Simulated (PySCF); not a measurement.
A mixed set of molecules.

All values: B3LYP/def2-SVPD (PySCF) at PBE0-D3(BJ)/def2-SVP geometries, gas phase, one conformer each. Core orbitals are frozen in the response; Δα² is half the sum of the squared differences of the principal polarisabilities. The calculation is non-relativistic, for germanium too.

**Question.** Rank by mean static polarisability, lowest first.
A. `c1c(C#N)nn[nH]1`
B. `CB(C)P1C=CCC1`
C. `[SiH3][SiH2][SiH2][SiH2]C1CCC1`
D. `CO[B](OC)[Ge@@H]([SiH3])[GeH3]`
E. `B[NH][GeH3]`

**Answer.** E (8.31 Å³), A (8.71 Å³), B (16.73 Å³), D (22.19 Å³), C (24.81 Å³).

**Question.** Rank by vertical ionisation energy (ΔSCF), highest first.
A. `C1=CP(B(C)C)CC1`
B. `N#Cc1c[nH]nn1`
C. `[SiH3][SiH2][SiH2][SiH2]C1CCC1`

**Answer.** B (10.46 eV), C (9.08 eV), A (7.67 eV).

**Question.** Rank by HOMO–LUMO gap, lowest first.
A. `[GeH3][NH]B`
B. `CO[B](OC)[Ge@@H]([SiH3])[GeH3]`
C. `N#CC1=CNN=N1`
D. `CB(C)P1C=CCC1`
E. `[SiH3][SiH2][SiH2][SiH2]C1CCC1`

**Answer.** D (4.79 eV), C (6.63 eV), B (6.81 eV), E (7.05 eV), A (7.93 eV).

All values together:

| SMILES | formula | μ (D) | HOMO (eV) | LUMO (eV) | α (Å³) | Δα (Å³) | electrons | α per electron (Å³) | ΔSCF removal energy (eV) |
| --- | --- | --- | --- | --- | --- | --- | --- | --- | --- |
| CB(C)P1C=CCC1 | C6H12BP | 1.46 | -5.75 | -0.96 | 16.73 | 5.13 | 68 | 0.246 | 7.67 |
| CO[B](OC)[Ge@@H]([SiH3])[GeH3] | C2H13BGe2O2Si | 2.47 | -7.34 | -0.53 | 22.19 | 5.75 | 124 | 0.179 | 9.18 |
| N#Cc1c[nH]nn1 | C3H2N4 | 6.48 | -8.18 | -1.54 | 8.71 | 6.55 | 48 | 0.182 | 10.46 |
| B[NH][GeH3] | BGeH6N | 1.75 | -8.12 | -0.19 | 8.31 | 2.79 | 50 | 0.166 | 10.43 |
| [SiH3][SiH2][SiH2][SiH2]C1CCC1 | C4H16Si4 | 0.96 | -7.40 | -0.35 | 24.81 | 4.19 | 96 | 0.258 | 9.08 |

Conformers: `[CH3:1][B:2]([CH3:3])[P:4]1[CH:5]=[CH:6][CH2:7][CH2:8]1` with C1–B2–P4–C5 43°, B2–P4–C5–C6 101°, C5–C6–C7–C8 19°, C6–C7–C8–P4 -23°, B2–P4–C8–C7 -89°; `[CH3:1][O:2][B:3]([O:4][CH3:5])[Ge@@H:6]([SiH3:7])[GeH3:8]` with C1–O2–B3–O4 0°, O2–B3–O4–C5 179°, O2–B3–Ge6–Si7 -109°; `[SiH3:1][SiH2:2][SiH2:3][SiH2:4][CH:5]1[CH2:6][CH2:7][CH2:8]1` with Si1–Si2–Si3–Si4 -50°, Si2–Si3–Si4–C5 -47°, Si3–Si4–C5–C6 -166°, Si4–C5–C6–C7 140°, C5–C6–C7–C8 -18°, C6–C7–C8–C5 18°, Si4–C5–C8–C7 -143°.

**Question.** By how much does the ΔSCF value exceed −ε(HOMO) over the species that have both?

**Answer.** By 1.68 to 2.31 eV, 2.00 eV on average, over 5 species.

Time and hardware: 5 timed runs behind this (TDDFT B3LYP/def2-SVPD; inputs of 9 to 24 atoms) needed 39 s to 11 min of wall time each (median 2.4 min), on one thread of Arm Neoverse V1 or Arm Neoverse V2. The hosts were shared with other jobs.
